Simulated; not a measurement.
Exchange energies: the exact (Fock) value of the Kohn-Sham orbitals and density-functional approximations, as 100 (|E| - |E exact|)/|E exact|, negative where the magnitude is too small. Species: Al9+ [He] 2s2; As30+ [He] 2s1; Pd [Kr] 4d10. Method: non-relativistic Kohn-Sham, PBE, spin-polarised, spherical densities, point nucleus; computed with a radial shooting solver on a logarithmic mesh with Libxc functionals. Every spin shell is full or empty, so the densities are truly spherical. Functionals are evaluated on that one density, not self-consistently.

\begin{tabular}{lrrr}
functional & Al9+ & As30+ & Pd \\ \hline
exact (hartree) & -10.0439 & -23.4418 & -138.957 \\
LDA & -12.54 & -13.17 & -4.95 \\
PBEsol & -5.15 & -5.61 & -2.27 \\
revPBE & +0.26 & -0.10 & -0.22 \\
RPBE & +0.58 & +0.17 & -0.16 \\
PW91 & -0.59 & -1.08 & +0.06 \\
PW86 & +0.76 & +0.30 & -0.08 \\
G96 & -0.07 & -0.17 & +0.40 \\
EV93 & +4.43 & +4.09 & -0.18 \\
TPSS & +0.55 & +0.34 & -0.19 \\
SCAN & -0.41 & -0.25 & +0.23 \\
r2SCAN & -0.51 & -0.31 & -0.04 \\
Tao-Mo & +0.70 & +0.43 & -0.73 \\
TASK & -3.24 & -1.96 & -2.27 \\
\end{tabular}

Cost: 3 timed runs behind this needed 0.09 to 0.24 s of wall time each, on one thread (processor not recorded).
